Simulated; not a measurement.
Reactions of `C=[CH][InH][Cl]`.

Gas-phase electronic energies from the program, PBE0-D4/def2-TZVP geometries. CBS: MP2 limit from def2 TZ/QZ plus the TZ coupled-cluster correction, frozen cores. This one scheme is used for every species, atoms too. Functionals use def2-TZVPP. No spin–orbit coupling; open shells (•) take unrestricted orbitals. Spin–orbit coupling would lower the free atoms: a little for C, Cl; strongly for In. Elements past krypton have def2 core potentials. For Ge, In outer-core shells are correlated without core-valence functions, so the limit isn't a true one: a few kJ/mol of doubt a bond, and 10 to 20 or more in all where bonds break to atoms. Scalar relativity is left out up to krypton. One conformer a species, not always the lowest.

| reaction | B2PLYP (kJ/mol) | HF/CBS(def2) (kJ/mol) | ωB97M-V (kJ/mol) |
| --- | --- | --- | --- |
| `C=[CH][InH][Cl]` + H₂ → `C=[CH][InH2]` + HCl | 119 | 114 | 117 |
| `C=[CH][InH][Cl]` + GeH₄ → `[Cl][InH][GeH3]` + `C=C` | -65 | -68 | -64 |
| `C=[CH][InH][Cl]` + H–F → `[F][InH][Cl]` + `C=C` | -76 | -92 | -72 |
| `C=[CH][InH][Cl]` → 2 C• + Cl• + 4 H• + In• | 2668 | 2007 | 2720 |
| `C=[CH][InH][Cl]` + `C#C` → `C#[C][InH][Cl]` + `C=C` | -37 | -49 | -35 |
| `C=[CH][InH][Cl]` + CH₃OH → `C[O][InH][Cl]` + `C=C` | -42 | -42 | -36 |
| `C=[CH][InH][Cl]` + HCl → `[Cl][InH][Cl]` + `C=C` | -128 | -152 | -126 |
| `C=[CH][InH][Cl]` + `CN[SiH2]Cl` → `C=CN(C)[SiH2]Cl` + `[Cl][InH2]` | 16 | 19 | 12 |
| `C=[CH][InH][Cl]` + H–F → `C=[CH][InH][F]` + HCl | 51 | 59 | 53 |
| `C=[CH][InH][Cl]` + `FC(F)(F)S` → `C=CSC(F)(F)F` + `[Cl][InH2]` | 28 | 31 | 24 |

Task: Give the CCSD(T)/CBS values in the same order. (Best estimate.)

Result: Computed: 124, -63, -64, 2717, -33, -39, -122, 22, 58, 32 kJ/mol.

Largest T1 diagnostic: 0.016, for `C[O][InH][Cl]`.

Wall times of runs on species here (2 to 14 atoms): PBE0-D4/def2-TZVPP single point (20 runs), 0.05 to 9 s each on 2 to 4 threads; PBE0-D4/def2-TZVP vibrational analysis (18 runs), 0.15 s to 4.8 min each on 2 to 4 threads, plus one NVIDIA H100 GPU for one of the runs. They ran on various AMD EPYC and Arm Neoverse processors (where recorded). Some hosts and some GPUs were shared, so the times are rough. The program was a development build.
